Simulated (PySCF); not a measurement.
## Spin-rotation constants: SMILES C/C(Br)=C\CC#N, C5H6BrN

Molfile (atoms numbered from 1):
```
C5H6BrN
     RDKit          3D

 13 12  0  0  0  0  0  0  0  0999 V2000
   -1.3179    0.8414    0.4930 C   0  0  0  0  0  0  0  0  0  0  0  0
   -1.0167   -0.2678   -0.4503 C   0  0  0  0  0  0  0  0  0  0  0  0
   -2.4968   -0.7371   -1.5795 Br  0  0  0  0  0  0  0  0  0  0  0  0
    0.1142   -0.9439   -0.5905 C   0  0  0  0  0  0  0  0  0  0  0  0
    1.3542   -0.6919    0.2313 C   0  0  0  0  0  0  0  0  0  0  0  0
    1.8642    0.6368   -0.0143 C   0  0  0  0  0  0  0  0  0  0  0  0
    2.2480    1.6935   -0.2175 N   0  0  0  0  0  0  0  0  0  0  0  0
   -1.5778    1.7407   -0.0661 H   0  0  0  0  0  0  0  0  0  0  0  0
   -2.1733    0.5817    1.1176 H   0  0  0  0  0  0  0  0  0  0  0  0
   -0.4640    1.0672    1.1265 H   0  0  0  0  0  0  0  0  0  0  0  0
    0.1904   -1.7194   -1.3379 H   0  0  0  0  0  0  0  0  0  0  0  0
    1.1416   -0.7860    1.3017 H   0  0  0  0  0  0  0  0  0  0  0  0
    2.1295   -1.4149   -0.0317 H   0  0  0  0  0  0  0  0  0  0  0  0
  1  2  1  0
  2  3  1  0
  2  4  2  0
  4  5  1  0
  5  6  1  0
  6  7  3  0
  1  8  1  0
  1  9  1  0
  1 10  1  0
  4 11  1  0
  5 12  1  0
  5 13  1  0
M  END
```

The calculation used PySCF 2.14.0, GIAO CAM-B3LYP/pcSseg-1 magnetisability, rotational g tensor and spin-rotation constants, non-relativistic, gas phase. Geometry: GFN2-xTB.

The calculation is non-relativistic, which matters for the atoms heavier than Zn.

(1) Give the nuclear spin-rotation constants along the inertial axes (H = +C I·J) beside the isotropic shieldings.

(2) How do the rotational constants and the g tensor change when H8, H9, H10, H11, H12, H13 are replaced by deuterium?

Answers

(1) Rotational constants 4.6273, 0.7516, 0.7127 GHz. A star marks the isotopologue with that one atom substituted, in its own axes.
```
atom  isotope  Caa (kHz)  Cbb (kHz)  Ccc (kHz)  mean (kHz)  σ (ppm)
 Br3     79Br      2.363      1.980      1.807       2.050   1883.8
  N7      14N      0.812      0.113      0.108       0.344    -34.6
  H8       1H     -0.516     -0.027     -0.029      -0.191     29.4
  H9       1H     -0.321     -0.070     -0.022      -0.137     29.6
 H10       1H      0.076     -0.072     -0.076      -0.024     29.3
 H11       1H     -0.352      0.029     -0.063      -0.129     25.8
 H12       1H     -0.498     -0.074      0.013      -0.186     28.8
 H13       1H     -0.419      0.009     -0.081      -0.164     29.0
  C1     13C*      0.731      0.115      0.111       0.319    158.9
  C2     13C*      2.213      0.266      0.173       0.884     26.4
  C4     13C*      1.837      0.251      0.150       0.746     55.7
  C5     13C*      0.614      0.110      0.097       0.274    169.4
  C6     13C*      1.582      0.210      0.204       0.665     62.0
```
For the geometry as given, no vibrational averaging.

(2) Constants 3.7617, 0.7274, 0.6798 GHz; g -0.0219, -0.0109, -0.0069, against -0.0257, -0.0111, -0.0076 before.

Run time: the PySCF run behind this (13 atoms in its input) needed 53 s on one thread of Intel Xeon 6975P-C, with a peak memory of 0.93 GiB. The host was shared with other jobs.
